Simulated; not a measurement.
Results at the PBE0-D4/def2-TZVP geometry: HOMO energy (PBE0/def2-TZVPP) -7.45 eV; HOMO–LUMO gap (PBE0/def2-TZVPP) 5.46 eV; HOMO energy (PBE/def2-TZVPP) -6.27 eV.

Q: Which molecule gave them?
A. `BC1=CC1`
B. `B1C=CC1`
C. `BC#CC`
D. `CB1C=C1`

A: C. The others give `B1C=CC1`: -7.73, 7.33, -6.58; `CB1C=C1`: -7.55, 7.48, -6.24; `BC1=CC1`: -7.83, 7.77, -6.65.

Wall-clock times of runs on species here: PBE0-D4/def2-TZVP vibrational analysis (4 runs), 38 s to 1.8 min each. They ran on 2 threads of various AMD EPYC, Arm Neoverse and Intel Xeon processors. Shared hosts; development build.
